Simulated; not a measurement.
Reaction (cleavage of the Si–Ga bond): `[OH][Ga]([SH])[SiH2]F` + `C=C[SiH2]O` → `C=C[SiH2]O[SiH2]F` + `[OH][GaH][SH]`

Isolated molecules relaxed with PBE0-D4/def2-TZVP; ΔE leaves out vibrations. CCSD(T)/CBS is the MP2 limit (def2-TZVPP, def2-QZVPP) plus CCSD(T) − MP2 in def2-TZVPP, frozen cores. This one scheme is used for every species. Functionals use def2-TZVPP. For Ga outer-core shells are correlated without core-valence functions, which leaves a few kJ/mol of doubt a bond. Scalar relativity is left out up to krypton. Each species was taken in one conformer, which may not be the lowest.

`[OH][Ga]([SH])[SiH2]F`:

```xyz
9

O     0.837   -1.827   -0.675
Ga    0.429   -0.125   -0.325
S     1.644    1.461   -1.280
Si   -1.420    0.401    1.122
F    -1.816   -0.875    2.009
H     1.587   -1.956   -1.260
H     2.422    0.610   -1.969
H    -1.069    1.510    2.047
H    -2.613    0.800    0.330
```

`C=C[SiH2]O`:

Z-matrix (Å, degrees):
```
Si
C 1 1.857
O 1 1.649 2 111.4
H 1 1.491 2 108.7 3 122.7
H 1 1.484 2 111.0 3 -117.5
C 2 1.330 1 122.9 3 6.6
H 2 1.090 1 118.9 3 -173.1
H 3 0.958 1 117.3 2 72.7
H 6 1.087 2 121.4 1 0.7
H 6 1.086 2 122.4 1 -179.7
```

`C=C[SiH2]O[SiH2]F`:

Cartesian coordinates in Å:
```
C -0.906 0.026 -2.141
C -0.153 1.022 -1.683
Si 0.699 0.972 -0.042
O 0.334 -0.457 0.683
Si 0.041 -1.262 2.052
F 1.412 -1.538 2.816
H -1.398 0.069 -3.108
H -1.059 -0.880 -1.562
H -0.028 1.908 -2.305
H 2.172 1.073 -0.205
H 0.244 2.095 0.824
H -0.808 -0.458 2.960
H -0.552 -2.571 1.711
```

`[OH][GaH][SH]`:

Z-matrix (Å, degrees):
```
Ga
S 1 2.188
O 1 1.786 2 112.6
H 1 1.554 2 124.3 3 180.0
H 2 1.345 1 92.3 3 -0.0
H 3 0.959 1 114.2 2 179.9
```

```csv
species,PBE-QIDH energy (Eh)
`[OH][Ga]([SH])[SiH2]F`,-2789.03266
`C=C[SiH2]O`,-444.22289
`C=C[SiH2]O[SiH2]F`,-834.02069
`[OH][GaH][SH]`,-2399.28235
```

Task: Work out ΔE.

Result: ΔE = (-834.02069) + (-2399.28235) − (-2789.03266) − (-444.22289) = -0.04749 Eh = -29.8 kcal/mol. CCSD(T)/CBS gives -30.2 kcal/mol.

Largest T1 diagnostic among the species: 0.014.

In def2-TZVPP, CCSD(T) changes the Hartree–Fock value by +5.6 kcal/mol (the triples alone add +0.8 kcal/mol) and MP2 changes it by +4.4 kcal/mol. From r2SCAN to r2SCAN0 (25 % exact exchange), in def2-TZVPP and without D4, ΔE moves by −1.2 kcal/mol. Leaving LDA and LC-ωPBE aside and taking each functional with its dispersion term where it has one, the values, not all of them listed here, spread over 8.4 kcal/mol, from BHLYP-D4 to PBE-D4. LDA lies −2.5 kcal/mol from PBE without D4.

Wall times of runs on species here (6 to 13 atoms): PBE-D4/def2-TZVPP single point (4 runs), 1.7 to 5.5 s each on 2 to 4 threads, plus one NVIDIA H100 GPU for one of the runs; PBE0-D4/def2-TZVPP single point (4 runs), 1.8 to 5.5 s each on 2 to 4 threads, plus one NVIDIA H100 GPU for one of the runs; PBE0-D4/def2-TZVP relaxation (4 runs), 16 s to 3 min each on 2 to 4 threads, plus one NVIDIA H100 GPU for one of the runs; CCSD(T)/def2-QZVPP single point, 3.9 min on one NVIDIA H100 GPU, with 3 threads. The processor was Intel Xeon Platinum 8488C (where recorded). Some hosts and some GPUs were shared, so the times are rough. The program was a development build.
